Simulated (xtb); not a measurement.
xtb input:

```bash
xtb mol.xyz --gfn 2 --ohess tight --chrg 0 --uhf 1
```
mol.xyz:
```
3

B      0.02696489     0.00492367    -0.03757466
N     -1.23297527    -0.02910806     0.00256837
H      1.18298334    -0.01136894     0.02725861
```

Problem. What final total energy does it print?

Solution. -4.54834 Eh (GFN2-xTB).
